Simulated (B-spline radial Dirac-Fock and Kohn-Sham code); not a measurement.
Level of theory: independent-particle radiative and Coulomb Auger rates from relativistic LDA hole-state orbitals, with Dirac-Fock energies; a radial finite-basis atomic code. Free neutral atoms.

Question: Order these holes by fluorescence yield, smallest first.
A. Tm M5 (3d5/2)
B. Ts L3 (2p3/2)
C. S K (1s)
D. In M4 (3d3/2)
E. O K (1s)

Answer: D (0.000286), E (0.00751), A (0.0132), C (0.0798), B (0.630).

Values without a named source are computed, but for edge energies of neutral atoms, which are taken from tables.
